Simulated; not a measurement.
Trial structure: C5H7N (intended: SMILES CC1=CCN=C1), positions of C2 and N5 exchanged.

```xyz
13

C      1.8882    -0.0760    -0.1707
C     -1.5641     1.0803     0.4229
C     -0.4865    -0.8755    -0.1974
C     -1.8440    -0.3024     0.0482
N      0.4160     0.0591     0.0401
C     -0.2872     1.2700     0.4107
H      2.1281     0.1090    -1.2385
H      2.4299     0.6622     0.4571
H      2.2241    -1.0969     0.1092
H     -0.2720    -1.8820    -0.5330
H     -2.3493    -0.8340     0.8820
H     -2.4561    -0.3340    -0.8778
H      0.1730     2.2200     0.6474
```
Charge 0, spin multiplicity 1.

What does the optimisation end at, by B3LYP (VWN5)-D3(BJ)/def2-TZVP, restricted?

After 16 energy evaluations the energy has fallen by 0.47 eV and it keeps the bonding that the shown geometry already has, which is not the intended one. The end point (Cs): minimum.

Final geometry:
```xyz
13

C      1.8328    -0.0645    -0.1525
C     -1.6269     1.1785     0.3442
C     -0.4730    -0.9018    -0.1298
C     -1.8237    -0.3052     0.0836
N      0.3889     0.0595    -0.0182
C     -0.2831     1.3142     0.2659
H      2.1710     0.5798    -0.9639
H      2.3054     0.2622     0.7738
H      2.1074    -1.0956    -0.3623
H     -0.1634    -1.9159    -0.3412
H     -2.3401    -0.7999     0.9156
H     -2.4655    -0.4807    -0.7890
H      0.3704     2.1692     0.3739
```

Another start of this set ends 2.82 eV lower at this level (the intended structure, SMILES CC1=CCN=C1; Cs). Bonds are judged by distance (1.2 times the sum of covalent radii, 1.32 for bridging hydrogen, 1.5 where pieces are held stiffly; atoms across a flat four-ring of two O, N, S or halogen bridges, and doubly bridged s-block atoms, are not joined).
